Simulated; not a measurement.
`C[Si](N)(F)Cl` + `[CH3][Mo]([CH3])(=[O])=[O]` → `C[Si](C)(N)F` + `[CH3][Mo](=[O])(=[O])[Cl]`  (redistribution)

Program: an electronic-structure code. Geometries: PBE0-D4/def2-TZVP. ΔE: electronic, gas phase. CCSD(T)/CBS adds triple-zeta CCSD(T) − MP2 to the extrapolated MP2 energy (def2 sets, frozen cores). Functionals use def2-TZVPP. def2 core potentials past Kr. For Mo outer-core shells are correlated without core-valence functions, which leaves a few kJ/mol of doubt a bond. Each species was taken in one conformer, which may not be the lowest.

(1) Is it downhill or uphill in electronic energy at CCSD(T)/CBS, and by how much? (Best estimate.)

(2) What do these levels give: r2SCAN-D4, B97M-V, r2SCAN0-D4, ωB97X-V, B2PLYP, PBE-QIDH, r2SCAN, PBE0, HF/def2-SVP, SCS-MP2/def2-TZVPP, HF/def2-QZVPP, MP2/def2-QZVPP? (An estimate is asked.)

Largest T1 diagnostic among the species: 0.025, so the coupled-cluster value is less sure than usual.

Answers

(1) The calculation gave: Downhill: ΔE = -47.3 kJ/mol.

(2) The program gave: r2SCAN-D4 -48.7, B97M-V -50.4, r2SCAN0-D4 -45.6, ωB97X-V -45.5, B2PLYP -53.4, PBE-QIDH -50.9, r2SCAN -48.8, PBE0 -46.7, HF/def2-SVP -47.2, SCS-MP2/def2-TZVPP -57.1, HF/def2-QZVPP -42.1, MP2/def2-QZVPP -60.1 kJ/mol.

At CCSD(T), def2-SVP lies −9.2 kJ/mol from the extrapolated value and def2-TZVPP −0.1 kJ/mol. From BLYP to BHLYP (50 % exact exchange), in def2-TZVPP and without D4, ΔE moves by +5.1 kJ/mol.

Wall times of runs on species here (8 to 13 atoms): PBE0-D4/def2-TZVPP single point (4 runs), 2.4 to 11 s each on 2 to 4 threads; PBE0-D4/def2-TZVP vibrational analysis (3 runs), 2 to 3.4 min each on 4 threads. They ran on Intel Xeon Platinum 8488C or Intel Xeon at 2.8 GHz (where recorded). Some hosts were shared, and the program was a development build.
